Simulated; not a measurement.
Tb V, configuration [Kr] 4d10 4f7.5 5s2 5p5.5 (fractional occupations, a model configuration).

Calculated with a radial shooting solver on a logarithmic mesh with Libxc functionals: scalar-relativistic Kohn-Sham, SCAN, spin-polarised, spherical densities, finite nucleus; open shells are filled with parallel spins first (spin-orbit coupling, left out, can overturn this in heavy ions); meta-GGA in the generalised Kohn-Sham scheme; Fermi nuclear charge, rms radius 5.06 fm.

Energy parts (eV):
| part | energy |
|---|---|
| total | -318557.84 |
| kinetic | 342844.28 |
| electron-nucleus | -775434.67 |
| Hartree | 120992.22 |
| exchange-correlation | -6959.67 |

Orbitals (lengths in bohr, moments of r in powers of bohr; <r^-3> diverges for s and p1/2):
| orbital | occ. | eigenvalue (eV) | <r> | <r^-3> |
|---|---|---|---|---|
| 1s up | 1 | -51977.44 | 0.02151 | - |
| 1s down | 1 | -51977.40 | 0.02151 | - |
| 2s up | 1 | -8680.822 | 0.09145 | - |
| 2s down | 1 | -8680.677 | 0.09145 | - |
| 2p up | 3 | -7715.076 | 0.08089 | 12100 |
| 2p down | 3 | -7714.949 | 0.08088 | 12100 |
| 3s up | 1 | -1976.548 | 0.2391 | - |
| 3s down | 1 | -1973.279 | 0.2388 | - |
| 3p up | 3 | -1676.622 | 0.2381 | 2558 |
| 3p down | 3 | -1673.241 | 0.2377 | 2567 |
| 3d up | 5 | -1285.710 | 0.2168 | 342.5 |
| 3d down | 5 | -1282.948 | 0.2164 | 343.7 |
| 4s up | 1 | -439.2316 | 0.5402 | - |
| 4s down | 1 | -431.8102 | 0.5408 | - |
| 4p up | 3 | -339.7346 | 0.5714 | 572.5 |
| 4p down | 3 | -332.3319 | 0.5724 | 569.2 |
| 4d up | 5 | -202.8913 | 0.6192 | 64.85 |
| 4d down | 5 | -195.3574 | 0.6216 | 64.28 |
| 4f up | 7 | -54.4469 | 0.7853 | 9.373 |
| 4f down | 0.5 | -47.0276 | 0.8147 | 9.021 |
| 5s up | 1 | -94.2924 | 1.269 | - |
| 5s down | 1 | -91.3343 | 1.295 | - |
| 5p up | 3 | -69.0306 | 1.445 | 87.34 |
| 5p down | 2.5 | -66.5407 | 1.473 | 82.36 |

The highest occupied level is 4f down at -47.028 eV. The spin density at the nucleus is 3.51 e/bohr^3 (1s -0.14, 2s -1.70, 3s -24.38, 4s 9.73, 5s 20.01). Spin moment in Bohr magnetons: 7. Summed over all electrons, <r^2> = 31.18 bohr^2, which gives a Langevin (diamagnetic) susceptibility term of -24.7 x 10^-6 cm^3/mol. The density falls to 0.001 e/bohr^3 at r = 3.06 bohr.

The run behind this took 0.34 s of wall time on one thread (processor not recorded).
